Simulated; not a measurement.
## Energy profile

The step: CH₅NOSi ([NH2][C]([O])[SiH3]) + H₂O → CH₅NOSi ([NH2][C]([OH])[SiH2]) + H₂O; bonds formed: H1–O7, O5–H6; bonds broken: H1–Si2, H6–O7 (atoms numbered as in the saddle structure below).

```xyz
12
angstrom
H 1.8463 0.2723 -0.3177
Si 0.8208 -0.9574 0.6459
C -0.7379 -0.0187 -0.1002
N -1.9683 -0.5122 -0.0328
O -0.5899 1.0893 -0.6905
H 0.6306 1.3291 -0.8333
O 1.7942 1.2882 -0.9101
H 0.5291 -0.6745 2.0963
H 0.3585 -2.3826 0.5059
H -2.7418 -0.0143 -0.4501
H -2.1356 -1.3832 0.4372
H 2.1939 1.9639 -0.3508
```

Electronic energies by CCSD(T) at an estimated basis limit (MP2 extrapolated from triple and quadruple zeta, plus CCSD(T) − MP2 in triple zeta), on PBE0-D4/def2-TZVP structures; CH7NO2Si, closed shell; no counterpoise correction. Basis: def2-TZVPP and def2-QZVPP; cores frozen in the correlated methods. Extrapolation: Hartree–Fock as exp(−7.88 √X), correlation as X^−2.97.

Problem. Give the profile in eV, counted from the separated reactants. (Judge from chemistry; the value comes from the calculation.)

Solution. By the calculation:
```json
{"point": "separated: CH5NOSi (linked as [NH2][C]([O])[SiH3]; H1, Si2, C3, N4, O5, H8, H9, H10, H11; singlet) + H2O (H6, O7, H12; singlet)", "eV": "0.000"}
{"point": "start structure", "eV": "-0.310"}
{"point": "saddle", "eV": "1.444"}
{"point": "end structure", "eV": "0.961"}
{"point": "separated: H2O (H1, O7, H12; singlet) + CH5NOSi (linked as [NH2][C]([OH])[SiH2]; Si2, C3, N4, O5, H6, H8, H9, H10, H11; singlet)", "eV": "1.474"}
```

No T1 diagnostic of these runs exceeds 0.020.

For scale, one of the runs: CCSD(T)/def2-TZVPP, 264 basis functions, launched by `dft run in.yaml --threads 8 --pin off --events-out ev --progress --plain --max-ram 19148MiB`. The run took 2.4 min on 8 CPU threads of an Arm Neoverse V1 (shared host), with 6.7 GiB of host memory at its peak.
